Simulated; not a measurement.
`C#CO[SiH2]F` + CH₃NH₂ → `CN[SiH2]F` + `C#CO` at 298.15 K and 1 bar (ligand exchange at the Si–O bond).

Gas-phase electronic energies from the program, PBE0-D4/def2-TZVP geometries. CBS: MP2 limit from def2 TZ/QZ plus the TZ coupled-cluster correction, frozen cores. This one scheme is used for every species. One conformer a species, not always the lowest.

```json
{"species": "`C#CO[SiH2]F`", "CCSD(T)/CBS energy (Eh)": "-541.96553", "H − E (kJ/mol)": "133.0", "S (J/(mol·K))": "330.7"}
{"species": "CH₃NH₂", "CCSD(T)/CBS energy (Eh)": "-95.75281", "H − E (kJ/mol)": "180.0", "S (J/(mol·K))": "240.4"}
{"species": "`CN[SiH2]F`", "CCSD(T)/CBS energy (Eh)": "-485.32263", "H − E (kJ/mol)": "214.9", "S (J/(mol·K))": "317.2"}
{"species": "`C#CO`", "CCSD(T)/CBS energy (Eh)": "-152.38380", "H − E (kJ/mol)": "96.3", "S (J/(mol·K))": "247.0"}
```

H − E and S are ideal-gas, rigid-rotor, harmonic terms from PBE0-D4/def2-TZVP, for one conformer and one mirror image of each species. 1 Eh = 2625.50 kJ/mol, R = 8.31446 J/(mol·K).

**Question.** By hand: ΔE, ΔH, ΔS and ΔG.

**Answer.** ΔE = (-485.32263) + (-152.38380) − (-541.96553) − (-95.75281) = 0.01191 Eh = 31.3 kJ/mol. Δ(H − E) = 214.9 + 96.3 − 133.0 − 180.0 = -1.8, so ΔH = 29.5 kJ/mol. ΔS = 317.2 + 247.0 − 330.7 − 240.4 = -6.9 J/(mol·K). ΔG = 29.5 − 298.15 × (-6.9)/1000 = 31.6 kJ/mol.

**Question.** By hand: the equilibrium constant, and the temperature at which ΔG would vanish if ΔH and ΔS stayed fixed.

**Answer.** log₁₀ K = −ΔG/(RT ln 10) = -5.5. ΔH and −TΔS have one sign here, so there is no such temperature.

The number of gas molecules stays the same, so ΔS is small and ΔH decides. A doubt of 5 kJ/mol in ΔE shifts log₁₀ K by 0.9 here. Other conformers and mirror images would add mixing entropy, several J/(mol·K) or more a flexible species. Modes under 60 cm⁻¹, often nearly free rotors, make the harmonic entropy too high. These are equilibria of isolated gas molecules and say nothing of rates. Largest T1 diagnostic: 0.013 (customary marks: 0.02 for closed shells, 0.045 for open ones).

ΔS is within the doubt of such terms, so its sign, and with it that verdict, could turn.

Wall times of runs on species here (5 to 10 atoms): PBE0-D4/def2-TZVP relaxation (4 runs), 3.5 s to 2.6 min each; PBE0-D4/def2-TZVP vibrational analysis (4 runs), 10 s to 4.3 min each. They ran on 2 to 4 threads of various AMD EPYC, Arm Neoverse and Intel Xeon processors (where recorded). Some hosts were shared, so the times are rough. The program was a development build.
